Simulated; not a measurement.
`[GeH3][Ga]1[BH][CH2][AlH]1`. Total charge 0; spin multiplicity 1.

Cartesian coordinates in Å:
```
Ge 1.367 -2.534 0.807
Ga 0.224 -0.428 0.415
B 0.320 1.657 0.135
C -0.566 1.993 -1.017
Al -1.919 0.649 -0.287
H 0.724 -3.261 2.004
H 1.225 -3.451 -0.422
H 2.870 -2.375 1.105
H 0.678 2.491 0.916
H -0.707 1.235 -1.837
H -0.757 2.992 -1.401
H -3.458 1.032 -0.418
```

List the harmonic frequencies (cm⁻¹, unscaled) at PBE0-D4/def2-TZVP. (Best estimate.)

The program gave: 21, 60, 63, 193, 239, 269, 297, 362, 402, 427, 458, 488, 508, 564, 739, 784, 845, 866, 876, 883, 1017, 1148, 1421, 1888, 2127, 2136, 2137, 2609, 2774, 3170.

Is this a minimum?

Yes, all 30 modes are real.

Give the ideal-gas thermochemistry at 298.15 K and 1 bar (rigid rotor, harmonic oscillator; point group C1, symmetry number 1).

Zero-point energy 178.1 kJ/mol; H(298) − E = 205.8 kJ/mol; entropy 419.3 J/(mol·K), of which translation 174.9, rotation 122.3, vibration 122.2; G(298) − E = 80.8 kJ/mol. Modes under 100 cm⁻¹ are hindered rotations or soft bends, so the harmonic entropy is rough.

Rotational constants (cm⁻¹)?

0.19, 0.0231, 0.02138.

Wall times of runs on this molecule (12 atoms): PBE0-D4/def2-TZVP relaxation, 21 s; PBE0-D4/def2-TZVP vibrational analysis, 66 s. They ran on one NVIDIA H100 GPU, with 2 threads of AMD EPYC 7R13. The hosts and some GPUs were shared with other jobs. The program was a development build.
